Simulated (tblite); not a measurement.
Question: What does the GFN2-xTB structure of `CCCO/C(C)=C\[S-]` look like in three dimensions? (Charge -1.)

Answer: 
Z-matrix in Å and degrees, rows numbered from 1:
```
C 
C   1  1.5221
C   2  1.5249  1  111.56
O   3  1.4105  2  108.40  1   179.31
C   4  1.4070  3  116.56  2  -160.74
C   5  1.5088  4  109.53  3  -144.32
C   5  1.3423  4  128.36  3    36.85
S   7  1.7185  5  131.68  4    -0.16
H   1  1.0871  2  109.87  3   -58.10
H   1  1.0887  2  110.48  3    61.22
H   1  1.0896  2  110.87  3  -178.41
H   2  1.0944  1  110.24  3  -121.58
H   2  1.0916  1  109.96  3   119.77
H   3  1.1060  2  110.02  1   -60.64
H   3  1.0983  2  110.25  1    58.69
H   6  1.0879  5  110.70  4  -168.91
H   6  1.0920  5  109.78  4   -48.48
H   6  1.0949  5  110.99  4    70.32
H   7  1.0912  5  115.05  4   179.70
```

The C–C distances run from 1.342 Å (C5=C7, drawn double in one of several resonance forms) to 1.525 Å (C2–C3, drawn single), a spread of 0.183 Å. Of the pairs four or more bonds apart, S8···H15 is among the closest relative to their van der Waals radii: 2.27 Å, 76 % of the sum of Bondi's values. C5 (carbon bonded to 2 C and O) is planar (angles 128.4°, 122.1° and 109.5°, sum 360.0°, 0.01 Å off the plane of its three neighbours). C7 (alkene CH carbon) is planar (angles 131.7°, 115.0° and 113.3°, sum 360.0°, 0.00 Å off the plane of its three neighbours).

The geometry is computed with GFN2-xTB (gas phase).

Point group: C1 (no symmetry element, even within 0.4 Å). Its GFN2-xTB frequencies are all real (lowest 30 cm⁻¹). Torsions: C1–C2–C3–O4 179°, C2–C3–O4–C5 -161°, C3–O4–C5–C6 -144°. 2 starts were optimised and ended at 0.00 and 0.45 kcal/mol (GFN2-xTB); the lowest of these is shown.

One conformer stands for the species.

Wall times with 19 atoms in the input: GFN2-xTB harmonic vibrations run, 0.67 s; GFN2-xTB geometry optimisation, 1.2 s. They ran on one thread of Intel Xeon Platinum 8488C. The times give a sense of scale, and aren't a controlled comparison. The hosts were shared, so the times are rough.
